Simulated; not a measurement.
Reactions of CH₈GeO₂Si, SMILES `O[SiH](O)[CH2][GeH3]`.

Computed with an electronic-structure code on PBE0-D4/def2-TZVP structures; ΔE is electronic, products minus reactants. CBS: MP2 limit from def2 TZ/QZ plus the TZ coupled-cluster correction, frozen cores. This one scheme is used for every species. DFT in def2-TZVPP. B3LYP here is the variant with VWN-RPA as its local correlation; programs differ in this. For Ge outer-core shells are correlated without core-valence functions, which leaves a few kJ/mol of doubt a bond. Scalar relativity is left out up to krypton. Each species was taken in one conformer, which may not be the lowest.

```json
{"reaction": "`O[SiH](O)[CH2][GeH3]` + `B[SiH2]CF` → `B[SiH2][CH2][GeH3]` + `O[SiH](O)CF`", "r2SCAN-D4 (kJ/mol)": "8", "ωB97X-V (kJ/mol)": "8", "B3LYP-D4 (kJ/mol)": "8", "PBE-D4 (kJ/mol)": "9", "CCSD(T)/CBS(def2) (kJ/mol)": "7"}
{"reaction": "`O[SiH](O)[CH2][GeH3]` + `CC[SiH](O)F` → `O[SiH](O)C[SiH](O)F` + `C[CH2][GeH3]`", "r2SCAN-D4 (kJ/mol)": "-30", "ωB97X-V (kJ/mol)": "-28", "B3LYP-D4 (kJ/mol)": "-29", "PBE-D4 (kJ/mol)": "-30", "CCSD(T)/CBS(def2) (kJ/mol)": "-27"}
{"reaction": "`O[SiH](O)[CH2][GeH3]` + `N[SiH](F)F` → `O[SiH](O)N[SiH](F)F` + `[CH3][GeH3]`", "r2SCAN-D4 (kJ/mol)": "-71", "ωB97X-V (kJ/mol)": "-68", "B3LYP-D4 (kJ/mol)": "-71", "PBE-D4 (kJ/mol)": "-62", "CCSD(T)/CBS(def2) (kJ/mol)": "-67"}
{"reaction": "`O[SiH](O)[CH2][GeH3]` + `[NH2][GeH3]` → `O[SiH](O)[NH][GeH3]` + `[CH3][GeH3]`", "r2SCAN-D4 (kJ/mol)": "-72", "ωB97X-V (kJ/mol)": "-72", "B3LYP-D4 (kJ/mol)": "-74", "PBE-D4 (kJ/mol)": "-65", "CCSD(T)/CBS(def2) (kJ/mol)": "-72"}
{"reaction": "`O[SiH](O)[CH2][GeH3]` + `B[SiH2]C=O` → `O=C[SiH](O)O` + `B[SiH2][CH2][GeH3]`", "r2SCAN-D4 (kJ/mol)": "13", "ωB97X-V (kJ/mol)": "7", "B3LYP-D4 (kJ/mol)": "11", "PBE-D4 (kJ/mol)": "15", "CCSD(T)/CBS(def2) (kJ/mol)": "7"}
{"reaction": "`O[SiH](O)[CH2][GeH3]` + `[OH][AlH][SiH3]` → `O[SiH2][CH2][GeH3]` + `[OH][AlH][SiH2]O`", "r2SCAN-D4 (kJ/mol)": "54", "ωB97X-V (kJ/mol)": "52", "B3LYP-D4 (kJ/mol)": "50", "PBE-D4 (kJ/mol)": "51", "CCSD(T)/CBS(def2) (kJ/mol)": "52"}
{"reaction": "`O[SiH](O)[CH2][GeH3]` + `N=C1O[SiH2]1` → `[GeH3]/[N]=C1\\O[SiH2]1` + `C[SiH](O)O`", "r2SCAN-D4 (kJ/mol)": "-21", "ωB97X-V (kJ/mol)": "-21", "B3LYP-D4 (kJ/mol)": "-25", "PBE-D4 (kJ/mol)": "-18", "CCSD(T)/CBS(def2) (kJ/mol)": "-19"}
{"reaction": "`O[SiH](O)[CH2][GeH3]` + `N[SiH2][SiH2][SiH3]` → `[SiH3][SiH2][SiH2][GeH3]` + `NC[SiH](O)O`", "r2SCAN-D4 (kJ/mol)": "95", "ωB97X-V (kJ/mol)": "96", "B3LYP-D4 (kJ/mol)": "94", "PBE-D4 (kJ/mol)": "79", "CCSD(T)/CBS(def2) (kJ/mol)": "102"}
{"reaction": "`O[SiH](O)[CH2][GeH3]` + `C[BH][AlH][F]` → `C[B]([GeH3])[AlH][F]` + `C[SiH](O)O`", "r2SCAN-D4 (kJ/mol)": "-16", "ωB97X-V (kJ/mol)": "-8", "B3LYP-D4 (kJ/mol)": "-12", "PBE-D4 (kJ/mol)": "-20", "CCSD(T)/CBS(def2) (kJ/mol)": "-9"}
{"reaction": "`O[SiH](O)[CH2][GeH3]` + `CO[SiH2]OC` → `CO[SiH2]O[SiH](O)O` + `C[CH2][GeH3]`", "r2SCAN-D4 (kJ/mol)": "-172", "ωB97X-V (kJ/mol)": "-168", "B3LYP-D4 (kJ/mol)": "-171", "PBE-D4 (kJ/mol)": "-159", "CCSD(T)/CBS(def2) (kJ/mol)": "-176"}
```

Largest T1 diagnostic: 0.017, for `N=C1O[SiH2]1`.

Wall-clock times of runs on species here (7 to 15 atoms): PBE-D4/def2-TZVPP single point (27 runs), 1.2 to 13 s each on 2 to 8 threads, plus one NVIDIA H100 GPU for 5 of the runs; PBE0-D4/def2-TZVPP single point (27 runs), 1.4 to 8.5 s each on 2 to 8 threads, plus one NVIDIA H100 GPU for 5 of the runs; r2SCAN-D4/def2-TZVPP single point (27 runs), 2.3 to 10 s each on 2 to 8 threads, plus one NVIDIA H100 GPU for 5 of the runs; wB97X-V/def2-TZVPP single point (27 runs), 2.6 to 16 s each on 2 to 8 threads, plus one NVIDIA H100 GPU for 5 of the runs; CCSD(T)/def2-TZVPP single point (27 runs), 2.5 s to 6.9 min each on 2 to 8 threads, plus one NVIDIA H100 GPU for 6 of the runs; PBE0-D4/def2-TZVP vibrational analysis (18 runs), 38 s to 4.9 min each on 2 to 8 threads. They ran on various AMD EPYC, Arm Neoverse and Intel Xeon processors (where recorded). Some hosts and some GPUs were shared, and the program was a development build.
